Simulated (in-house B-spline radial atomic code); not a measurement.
Inner levels of meitnerium as electrons are removed. A shift is the extra binding of the orbital against the neutral atom ([Rn] 5f14 6d7 7s2). The density at the nucleus is averaged over the nuclear charge. Computed with a B-spline radial code for spherical atoms: Dirac-Hartree-Fock, average of the configuration, finite nuclei.

For ions that NIST doesn't list, the configuration is carried over from the isoelectronic series.

```tsv
ion	configuration	shift of 2p3/2 (eV)	shift of 3p1/2 (eV)	shift of 3d5/2 (eV)	radius of 2p3/2 (bohr)	radius of 3p1/2 (bohr)	radius of 3d5/2 (bohr)	Σ<r²> (bohr²)	change of density at nucleus (bohr⁻³)
Mt54+	[Kr] 4d10 4f9	2522.39	2471.86	2460.05	0.04604	0.10351	0.11362	2.243	-75132.8
Mt55+	[Kr] 4d10 4f8	?	?	?	?	?	?	?	?
Mt56+	[Kr] 4d10 4f7	2744.14	2692.37	2678.21	0.046043	0.10344	0.11344	2.0701	-69913.5
Mt57+	[Kr] 4d10 4f6	2857.2	2804.65	2789.25	0.046044	0.1034	0.11334	1.9871	-67203.9
Mt58+	[Kr] 4d10 4f5	2971.72	2918.29	2901.59	0.046046	0.10336	0.11325	1.9062	-64427.5
Mt59+	[Kr] 4d10 4f4	3087.7	3033.26	3015.22	0.046047	0.10332	0.11314	1.8273	-61584.3
Mt60+	[Kr] 4d10 4f3	3205.14	3149.57	3130.15	0.046048	0.10328	0.11304	1.7505	-58674
Mt61+	[Kr] 4d10 4f2	3324.03	3267.21	3246.36	0.04605	0.10324	0.11293	1.6756	-55696.9
Mt62+	[Kr] 4d10 4f1	3444.37	3386.18	3363.85	0.046051	0.10319	0.11282	1.6025	-52652.8
Mt63+	[Kr] 4d10	3566.16	3506.46	3482.62	0.046052	0.10315	0.11271	1.5312	-49541.2
Mt64+	[Kr] 4d9	?	?	?	?	?	?	?	?
Mt65+	[Kr] 4d8	3820.94	3740.13	3712.17	0.046036	0.10301	0.11259	1.3704	-41052.1
Mt66+	[Kr] 4d7	?	?	?	?	?	?	?	?
Mt67+	[Kr] 4d6	4080.34	3977.54	3945.35	0.046019	0.10286	0.11233	1.2149	-32309.8
Mt68+	[Kr] 4d5	4211.77	4097.65	4063.29	0.04601	0.10279	0.1122	1.1391	-27843.7
Mt69+	[Kr] 4d4	4344.36	4218.7	4182.14	0.046001	0.10271	0.11207	1.0647	-23313.7
Mt70+	[Kr] 4d3	4478.1	4340.67	4301.89	0.045992	0.10264	0.11194	0.9914	-18720.7
```

(1) Fill in the row of Mt55+.

(2) Fill in the row of Mt64+.

(3) Fill in the row of Mt66+.

Answers

(1) shift of 2p3/2 (eV): 2632.53; shift of 3p1/2 (eV): 2581.43; shift of 3d5/2 (eV): 2568.47; radius of 2p3/2 (bohr): 0.046041; radius of 3p1/2 (bohr): 0.10347; radius of 3d5/2 (bohr): 0.11353; Σ<r²> (bohr²): 2.1554; change of density at nucleus (bohr⁻³): -72556.5.

(2) shift of 2p3/2 (eV): 3692.97; shift of 3p1/2 (eV): 3622.83; shift of 3d5/2 (eV): 3596.93; radius of 2p3/2 (bohr): 0.046044; radius of 3p1/2 (bohr): 0.10308; radius of 3d5/2 (bohr): 0.11272; Σ<r²> (bohr²): 1.4501; change of density at nucleus (bohr⁻³): -45328.1.

(3) shift of 2p3/2 (eV): 3950.06; shift of 3p1/2 (eV): 3858.37; shift of 3d5/2 (eV): 3828.3; radius of 2p3/2 (bohr): 0.046027; radius of 3p1/2 (bohr): 0.10294; radius of 3d5/2 (bohr): 0.11246; Σ<r²> (bohr²): 1.292; change of density at nucleus (bohr⁻³): -36712.5.

Time and hardware: 18 timed runs behind this took 0.53 to 2.5 s of wall time each (median 0.72 s), on one thread (processor not recorded).
